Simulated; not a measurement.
All-electron atom: the radon ion Rn16+ in [Xe] 4f14 5d2. Method: scalar-relativistic Kohn-Sham, LDA (Slater exchange, Perdew-Wang correlation), spin-polarised, spherical densities, finite nucleus; open shells are filled with parallel spins first (spin-orbit coupling, left out, can overturn this in heavy ions); Fermi nuclear charge, rms radius 5.6915 fm; computed with a radial shooting solver on a logarithmic mesh with Libxc functionals.

Unscreened Slater integrals over Kohn-Sham orbitals (hartree). They are taken over the spin-up orbitals.

| integral | value |
|---|---|
| F0(5d,5d) | 0.97855 |
| F2(5d,5d) | 0.52517 |
| F4(5d,5d) | 0.36187 |
| F0(5d,5p) | 1.0332 |
| F2(5d,5p) | 0.54831 |
| G1(5d,5p) | 0.68488 |
| G3(5d,5p) | 0.43583 |
| F0(5d,5s) | 1.0712 |
| G2(5d,5s) | 0.49258 |
| F0(5d,4f) | 1.2232 |
| F2(5d,4f) | 0.35349 |
| F4(5d,4f) | 0.17691 |
| G1(5d,4f) | 0.10723 |
| G3(5d,4f) | 0.11166 |
| G5(5d,4f) | 0.092974 |
| F0(5p,5p) | 1.1025 |
| F2(5p,5p) | 0.59876 |
| F0(5p,5s) | 1.1523 |
| G1(5p,5s) | 0.77514 |
| F0(5p,4f) | 1.3473 |
| F2(5p,4f) | 0.43539 |
| G2(5p,4f) | 0.14393 |
| G4(5p,4f) | 0.13027 |
| F0(5s,5s) | 1.2132 |
| F0(5s,4f) | 1.4560 |
| G3(5s,4f) | 0.17920 |
| F0(4f,4f) | 2.2656 |
| F2(4f,4f) | 1.1573 |
| F4(4f,4f) | 0.74447 |
| F6(4f,4f) | 0.54118 |

Derived for the open shells (J is the average intra-shell exchange parameter used in DFT+U). 5d: Racah B = F2/49 - 5 F4/441 = 0.006615 hartree, C = 35 F4/441 = 0.02872 hartree, C/B = 4.34, F4/F2 = 0.689, J = (F2 + F4)/14 = 0.06336 hartree.

The run behind this needed 0.33 s (wall time) on one thread (processor not recorded).
